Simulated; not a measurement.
TiF4(dme) (C₄H₁₀F₄O₂Ti): single points at one geometry.

```yaml
crystal:
  periodic: [false, false, false]
  atoms:
    - {symbol: Ti, position_ang: [-1.292498, -1.283158, -0.003361]}
    - {symbol: F, position_ang: [-0.898695, -0.992102, 1.714555]}
    - {symbol: F, position_ang: [-0.994828, -0.888950, -1.719815]}
    - {symbol: O, position_ang: [0.998093, -0.972397, -0.049284]}
    - {symbol: C, position_ang: [1.684810, -1.480121, -1.176959]}
    - {symbol: C, position_ang: [1.328165, 0.351669, 0.330439]}
    - {symbol: C, position_ang: [0.367216, 1.325821, -0.320985]}
    - {symbol: O, position_ang: [-0.962185, 1.005530, 0.047985]}
    - {symbol: C, position_ang: [-1.473253, 1.693696, 1.173189]}
    - {symbol: H, position_ang: [2.766238, -1.518253, -0.966467]}
    - {symbol: H, position_ang: [1.490586, -0.880045, -2.079648]}
    - {symbol: H, position_ang: [1.308243, -2.496781, -1.342237]}
    - {symbol: H, position_ang: [1.240669, 0.391484, 1.426135]}
    - {symbol: H, position_ang: [2.371251, 0.579683, 0.053341]}
    - {symbol: H, position_ang: [0.603321, 2.364769, -0.035280]}
    - {symbol: H, position_ang: [0.413782, 1.245853, -1.417064]}
    - {symbol: H, position_ang: [-1.502008, 2.775826, 0.964773]}
    - {symbol: H, position_ang: [-0.881308, 1.493224, 2.079907]}
    - {symbol: H, position_ang: [-2.493836, 1.324116, 1.329953]}
    - {symbol: F, position_ang: [-3.012260, -1.034759, 0.082906]}
    - {symbol: F, position_ang: [-1.061523, -3.005086, -0.092063]}
basis:
  gaussian: {orbitals: def2-TZVP, initial_orbitals: start.molden}
hamiltonian: {xc: {name: PBE-QIDH}}
scf: {omitted_lower_state_checks: [starts]}
output: {forces: true}
```

The file start.molden holds the orbitals of an earlier run on this structure, at another level or in another basis.

```sh
$ dft run in.yaml --threads 6 --pin off --events-out ev --progress --plain --max-ram 7833MiB
```

Output, abridged:

```
Functional definition: PBE-QIDH
2944 factors; integrals over basis functions are off by at most 1.3e-3 eV
mean field evaluation 1: about -42344.7684 eV, gradient 2.9e1 eV
mean field evaluation 2: about -42345.8521 eV, gradient 1.7e0 eV
mean field evaluation 4: about -42346.2137 eV, gradient 4.7e-2 eV
mean field evaluation 8: about -42346.2137 eV, gradient 2.1e-6 eV
mean field -42346.21373251 eV, -1556.1946513753 hartree, gradient 2.8e-6 eV, S^2 0.000000; 0 other end points of the search recorded, 0 dependent functions left out
15 core orbitals not correlated: weight in the atoms' cores, before any rotation towards them, 1.000 or more for the frozen orbitals, at most 0.000 for the correlated occupied ones
reference -42346.21375161 eV, -1556.1946520770 hartree; 39, 39 occupied and 361, 361 virtual orbitals, 2944 factors
second order -78.33079570 eV of doubles, -0.00000000 eV of singles
Total energy: -42372.32401684 eV, -1557.1541866262 hartree
Atom 0 at    -1.292498    -1.283158    -0.003361 Å, force     0.505594     0.503677     0.002284 eV/Å
Atom 1 at    -0.898695    -0.992102     1.714555 Å, force     0.002265    -0.052521     0.200367 eV/Å
Atom 2 at    -0.994828    -0.888950    -1.719815 Å, force    -0.051120     0.004271    -0.202285 eV/Å
Atom 3 at     0.998093    -0.972397    -0.049284 Å, force    -0.194104    -0.047709     0.112748 eV/Å
Atom 4 at     1.684810    -1.480121    -1.176959 Å, force     0.235290    -0.122756    -0.346275 eV/Å
Atom 5 at     1.328165     0.351669     0.330439 Å, force     0.240064     0.197724     0.173951 eV/Å
Atom 6 at     0.367216     1.325821    -0.320985 Å, force     0.203208     0.240916    -0.171556 eV/Å
Atom 7 at    -0.962185     1.005530     0.047985 Å, force    -0.049460    -0.194742    -0.114817 eV/Å
Atom 8 at    -1.473253     1.693696     1.173189 Å, force    -0.123591     0.235651     0.347584 eV/Å
Atom 9 at     2.766238    -1.518253    -0.966467 Å, force    -0.434845     0.048543    -0.059760 eV/Å
Atom 10 at     1.490586    -0.880045    -2.079648 Å, force     0.069723    -0.206674     0.385554 eV/Å
Atom 11 at     1.308243    -2.496781    -1.342237 Å, force     0.154216     0.411718     0.062496 eV/Å
Atom 12 at     1.240669     0.391484     1.426135 Å, force     0.007677    -0.030736    -0.431061 eV/Å
Atom 13 at     2.371251     0.579683     0.053341 Å, force    -0.397178    -0.095665     0.060898 eV/Å
Atom 14 at     0.603321     2.364769    -0.035280 Å, force    -0.099753    -0.395281    -0.064361 eV/Å
Atom 15 at     0.413782     1.245853    -1.417064 Å, force    -0.035004     0.002925     0.431330 eV/Å
Atom 16 at    -1.502008     2.775826     0.964773 Å, force     0.045190    -0.435607     0.059244 eV/Å
Atom 17 at    -0.881308     1.493224     2.079907 Å, force    -0.203274     0.071973    -0.387032 eV/Å
Atom 18 at    -2.493836     1.324116     1.329953 Å, force     0.413501     0.152059    -0.058394 eV/Å
Atom 19 at    -3.012260    -1.034759     0.082906 Å, force    -0.307423     0.021203     0.004486 eV/Å
Atom 20 at    -1.061523    -3.005086    -0.092063 Å, force     0.019024    -0.308970    -0.005400 eV/Å
Dipole moment:     1.009817     1.001372     0.002624 e Å
Checks for a lower state left out: starts
```

It took 82 s on 6 threads of Intel Xeon on a shared host, peak host memory 2.9 GiB.

The first input with `gaussian: {orbitals: 6-31G}`, `hamiltonian: {xc: hf}`, `output: {orbitals: {seedname: orbitals}}` (abridged; 2.2 s):

```
Functional definition: HF
mean field -42264.00356359 eV, -1553.1734833913 hartree, gradient 3.7e-5 eV, S^2 0.000000
Total energy: -42264.00356359 eV, -1553.1734833913 hartree
Checks for a lower state left out: starts
```

First input, but with `hamiltonian: {xc: {name: B97M-V}}`, `output: {orbitals: {seedname: orbitals}}` (abridged; 22 s):

```
Functional definition: B97M-V
mean field -42393.48026948 eV, -1557.9316645704 hartree, gradient 2.5e-5 eV, S^2 0.000000
Total energy: -42393.48037031 eV, -1557.9316682757 hartree
Checks for a lower state left out: starts
```

As the first input, with `hamiltonian: {xc: pbe, dispersion: d4}`, `output: {orbitals: {seedname: orbitals}}` (abridged; 7.5 s):

```
Functional definition: PBE
mean field -42377.85932557 eV, -1557.3576054701 hartree, gradient 1.6e-5 eV, S^2 0.000000
Total energy: -42378.45799338 eV, -1557.3796061061 hartree
Checks for a lower state left out: starts
```

Geometry: PBE0-D4/def2-SVP.

The 6-31G sets use Cartesian d functions. Correlated methods freeze 15 core orbitals; core or outer-core shells of Ti are correlated, in sets that lack core-valence functions.
